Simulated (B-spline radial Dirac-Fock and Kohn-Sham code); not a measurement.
At⁶⁸⁺: scattering cross sections and density moments

System: astatine as At⁶⁸⁺, 1s2 2s2 2p6 3s2 3p5.

These are calculated numbers from a radial finite-basis atomic code; the model is configuration-average Dirac-Fock orbitals.

- Sum of ⟨r⟩: 1.582 bohr
- Sum of ⟨r²⟩: 0.2277 bohr²
- Sum of ⟨1/r⟩: 474.11 per bohr
- Langevin diamagnetic susceptibility: -0.180 × 10⁻⁶ cm³/mol
- Lamb shielding (α²/3)Σ⟨1/r⟩: 8416 ppm

Coherent scattering is the Thomson cross section weighted by f₀², without anomalous dispersion; incoherent scattering is Klein-Nishina weighted by S. The Lamb formula is the non-relativistic shielding expression. Electron correlation is left out. A dash stands where the photon energy is too low for the impulse approximation behind that column.

| hν (keV) | coherent (b) | incoherent (b) | incoherent per electron (b) |
| --- | --- | --- | --- |
| 1 | 192.1 | – | – |
| 2 | 191.8 | – | – |
| 5 | 189.2 | – | – |
| 10 | 180.6 | – | – |
| 17.4793 | 160.5 | – | – |
| 50 | 76.66 | 3.449 | 0.203 |
| 100 | 33.92 | 4.850 | 0.285 |
| 1000 | 0.6572 | 3.450 | 0.203 |

Incoherent scattering overtakes coherent scattering between 100 and 1000 keV.
